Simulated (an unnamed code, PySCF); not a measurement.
Molecule: CH$_{2}$N, net charge 0, doublet state. SMILES: [CH2][N]
Coordinates optimised at B3LYP-D3(BJ)/def2-TZVP (unnamed code):
```xyz
4

C     -0.0120     0.0143    -0.5005
N      0.0177    -0.0210     0.7362
H      0.8654     0.3150    -1.0886
H     -0.9171    -0.2537    -1.0620
```
Charge 0, spin multiplicity 2.

Quantity: vertical electron affinity (to the singlet state of charge -1; a negative value means that the extra electron is unbound and the number depends on the basis; each state is the SCF solution reached for its spin; the UHF <S^2> is 0.93 for the doublet (pure: 0.75)), in eV. Cores are frozen in MP2, double hybrids, RPA and coupled cluster. Open shells: UHF or UKS. Spin-orbit coupling is left out. No relativistic terms. Anions need diffuse functions: plain sets have none, and the def2-D sets add few, on some elements no p functions. CBS marks a two-point X^-3 extrapolation of the correlation energy; Hartree-Fock from the larger set.

CCSD(T)/CBS(def2-TZVPPD,def2-QZVPPD) (unnamed code) gives 0.32 eV.

**Question.** Another calculation gave 0.30 eV. Which level was it?
A. SVWN5/def2-TZVPD (unnamed code)
B. PBE0/def2-TZVPD (unnamed code)
C. BHLYP/def2-TZVPD (unnamed code)
D. M06-2X/def2-TZVPD (PySCF)

**Answer.** D, M06-2X/def2-TZVPD (PySCF). The others give 0.16 (PBE0), -0.02 (BHLYP), 0.57 (SVWN5) eV.
